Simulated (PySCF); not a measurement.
An unknown gives this computed stick spectrum. Theory: PySCF 2.14.0, density-fitted response routines, TDDFT B3LYP/def2-SVPD, vertical, gas phase, core orbitals frozen in the response. Geometries: GFN2-xTB, one conformer each.

```json
{"state": "S1", "λ (nm)": "235.0", "f": "0.021"}
{"state": "S2", "λ (nm)": "217.5", "f": "0.031"}
{"state": "S3", "λ (nm)": "205.7", "f": "0.0075"}
{"state": "S4", "λ (nm)": "196.2", "f": "0.093"}
{"state": "S5", "λ (nm)": "195.8", "f": "0.013"}
{"state": "S6", "λ (nm)": "180.7", "f": "0.0088"}
{"state": "S7", "λ (nm)": "179.9", "f": "0.031"}
{"state": "S8", "λ (nm)": "176.2", "f": "0.074"}
```

Triplets computed (Tamm–Dancoff): 4.85, 5.34, 5.65 eV.

Orbital energies (eV): HOMO-3 -9.18, HOMO-2 -8.78, HOMO-1 -8.21, HOMO -7.10, LUMO -0.87, LUMO+1 -0.44, LUMO+2 -0.07.

Question: Which candidate is it?
A. `F[C@@H]1C[SiH2][Si@@](F)(S)C1`
B. `FCC[C@H](F)[SiH2][SiH3]`
C. `C=CCN(C)[SiH2]S`
D. `c1sc([SiH3])pc1F`

Answer: A. Its S1 lies at 5.28 eV; the nearest of the others has S1 at 4.99 eV. S1 is HOMO→LUMO (97%). Löwdin shares by element: HOMO sulfur 55%, silicon 23%, carbon 6% or more (atoms not listed hold the other 16%); LUMO silicon 51%, sulfur 13%, carbon 7% or more (atoms not listed hold the other 29%). At the same level the other candidates give, for their lowest levels:
- `Fc1csc([SiH3])p1`: 267 nm (f 0.061); 257 nm (f 0.129); 242 nm (f 0.006); 229 nm (f 0.001); 220 nm (f 0.001); T1 3.07 eV; HOMO -7.05, LUMO -2.02 eV
- `C=CCN(C)[SiH2]S`: 249 nm (f 0.014); 222 nm (f 0.005); 219 nm (f 0.015); 212 nm (f 0.012); 201 nm (f 0.004); T1 4.47 eV; HOMO -6.32, LUMO -0.37 eV
- `FCC[C@H](F)[SiH2][SiH3]`: 181 nm (f 0.047); 177 nm (f 0.010); 170 nm (f 0.016); 168 nm (f 0.089); 162 nm (f 0.100); T1 6.16 eV; HOMO -8.03, LUMO -0.38 eV

Cost: 4 timed runs behind this (TDDFT B3LYP/def2-SVPD; inputs of 11 to 18 atoms) took 48 s to 2.2 min of wall time each, on one thread of various Arm Neoverse and Intel Xeon processors. The hosts were shared, so the times are rough.
